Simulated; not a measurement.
Results of a calculation; reference values are marked as such.
Species: Md3+. Configuration: [Rn] 5f12.

Level of theory: Dirac Kohn-Sham, Slater X-alpha with alpha = 0.877, spin-unpolarised, spherical densities, finite nucleus; open shells are shared between the two j in proportion to 2j + 1; Fermi nuclear charge, rms radius 5.89 fm (estimated from 0.836 A^(1/3) + 0.57 fm) (a radial shooting solver on a logarithmic mesh with Libxc functionals).

Energy parts (eV):
total: -978328.32
kinetic: 1268172.04
electron-nucleus: -2585070.46
Hartree: 358091.83
exchange: -19521.74

Orbitals (lengths in bohr, moments of r in powers of bohr):
[
 {"orbital": "1s1/2", "occ.": "2", "eigenvalue (eV)": "-146092.8", "<r>": "0.01181", "small-component weight": "1.59e-01"},
 {"orbital": "2s1/2", "occ.": "2", "eigenvalue (eV)": "-28389.52", "<r>": "0.04859", "small-component weight": "3.83e-02"},
 {"orbital": "2p1/2", "occ.": "2", "eigenvalue (eV)": "-27541.13", "<r>": "0.03869", "small-component weight": "3.86e-02"},
 {"orbital": "2p3/2", "occ.": "4", "eigenvalue (eV)": "-21349.99", "<r>": "0.05022", "small-component weight": "3.12e-02"},
 {"orbital": "3s1/2", "occ.": "2", "eigenvalue (eV)": "-7412.696", "<r>": "0.1271", "small-component weight": "1.33e-02"},
 {"orbital": "3p1/2", "occ.": "2", "eigenvalue (eV)": "-7008.709", "<r>": "0.1185", "small-component weight": "1.34e-02"},
 {"orbital": "3p3/2", "occ.": "4", "eigenvalue (eV)": "-5545.181", "<r>": "0.1391", "small-component weight": "1.12e-02"},
 {"orbital": "3d3/2", "occ.": "4", "eigenvalue (eV)": "-4902.079", "<r>": "0.1192", "small-component weight": "1.11e-02"},
 {"orbital": "3d5/2", "occ.": "6", "eigenvalue (eV)": "-4622.279", "<r>": "0.1251", "small-component weight": "1.06e-02"},
 {"orbital": "4s1/2", "occ.": "2", "eigenvalue (eV)": "-2015.926", "<r>": "0.2737", "small-component weight": "5.04e-03"},
 {"orbital": "4p1/2", "occ.": "2", "eigenvalue (eV)": "-1825.104", "<r>": "0.2702", "small-component weight": "4.95e-03"},
 {"orbital": "4p3/2", "occ.": "4", "eigenvalue (eV)": "-1424.551", "<r>": "0.3092", "small-component weight": "4.10e-03"},
 {"orbital": "4d3/2", "occ.": "4", "eigenvalue (eV)": "-1121.167", "<r>": "0.3022", "small-component weight": "3.89e-03"},
 {"orbital": "4d5/2", "occ.": "6", "eigenvalue (eV)": "-1050.177", "<r>": "0.3133", "small-component weight": "3.69e-03"},
 {"orbital": "4f5/2", "occ.": "6", "eigenvalue (eV)": "-649.3589", "<r>": "0.2950", "small-component weight": "3.35e-03"},
 {"orbital": "4f7/2", "occ.": "8", "eigenvalue (eV)": "-629.3910", "<r>": "0.3003", "small-component weight": "3.27e-03"},
 {"orbital": "5s1/2", "occ.": "2", "eigenvalue (eV)": "-491.5118", "<r>": "0.5538", "small-component weight": "1.77e-03"},
 {"orbital": "5p1/2", "occ.": "2", "eigenvalue (eV)": "-411.3653", "<r>": "0.5688", "small-component weight": "1.67e-03"},
 {"orbital": "5p3/2", "occ.": "4", "eigenvalue (eV)": "-305.9019", "<r>": "0.6504", "small-component weight": "1.35e-03"},
 {"orbital": "5d3/2", "occ.": "4", "eigenvalue (eV)": "-187.8132", "<r>": "0.7073", "small-component weight": "1.12e-03"},
 {"orbital": "5d5/2", "occ.": "6", "eigenvalue (eV)": "-172.1516", "<r>": "0.7348", "small-component weight": "1.05e-03"},
 {"orbital": "6s1/2", "occ.": "2", "eigenvalue (eV)": "-95.0120", "<r>": "1.206", "small-component weight": "4.42e-04"},
 {"orbital": "6p1/2", "occ.": "2", "eigenvalue (eV)": "-70.2877", "<r>": "1.326", "small-component weight": "3.62e-04"},
 {"orbital": "6p3/2", "occ.": "4", "eigenvalue (eV)": "-52.8543", "<r>": "1.569", "small-component weight": "2.57e-04"},
 {"orbital": "5f5/2", "occ.": "5.14286", "eigenvalue (eV)": "-41.2620", "<r>": "0.9911", "small-component weight": "6.05e-04"},
 {"orbital": "5f7/2", "occ.": "6.85714", "eigenvalue (eV)": "-38.8496", "<r>": "1.020", "small-component weight": "5.76e-04"}
]

The highest occupied level is 5f7/2 at -38.850 eV. Summed over all electrons, <r^2> = 45.80 bohr^2, which gives a Langevin (diamagnetic) susceptibility term of -36.3 x 10^-6 cm^3/mol.

The calculation behind this took 0.21 s (wall time) on one thread (processor not recorded).
